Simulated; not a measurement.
Born–Oppenheimer molecular dynamics of AlH5O2Si (9 atoms, charge 0, multiplicity 1). It starts at the highest image of a converged band. Of that band: Neighbouring images differ by up to 1.7 eV, so the band resolves the path poorly. A vibrational analysis at the climbing image gives one clearly imaginary mode, 1454i cm⁻¹: a first-order saddle point.

Method: RKS PBE0-D4/def2-SVP.

```
ensemble                      : NVE (velocity Verlet)
time step                     : 0.5 fs
steps asked                   : 200
starting velocities drawn for : 100 K
seed                          : 4728
```

First frame:

```xyz
9
Properties=species:S:1:pos:R:3
Al -0.079 0.026 0.786
H 1.507 0.291 1.394
O 1.609 -0.077 0.101
H 2.271 -0.644 -0.333
O -1.328 -0.698 -0.123
Si -2.682 -1.306 -0.839
H -2.970 -2.681 -0.324
H -3.867 -0.438 -0.555
H -2.499 -1.386 -2.321
```

(1) How far do the bonds stretch over the last three quarters of this one trajectory? (Pairs bonded in most of those frames.)

## Answers

(1) 
```csv
bond,mean (Å),spread (Å),shortest,longest
Al1–H2,1.767,0.188,1.41,2.08
Al1–O3,1.739,0.098,1.58,1.87
Al1–O5,1.721,0.049,1.62,1.80
O3–H4,0.965,0.009,0.94,0.98
O5–Si6,1.649,0.038,1.58,1.71
Si6–H7,1.497,0.013,1.47,1.52
Si6–H8,1.496,0.007,1.48,1.51
Si6–H9,1.498,0.009,1.48,1.51
```

Mean temperature of the second half: 1714 K. The conserved energy stayed within 0.31 meV per atom of its start (net change -0.089 meV per atom), so the integration is sound. The kinetic energy rose, since the run started high on the potential surface and went downhill. A run of 0.1 ps of so small a system gives no equilibrium averages. The orbitals stay closed-shell, which can raise the energy where a bond breaks towards radicals; this wasn't checked here.

The run took 5.1 min on 2 threads of Arm Neoverse V2, on a shared host, peak memory 0.17 GiB.
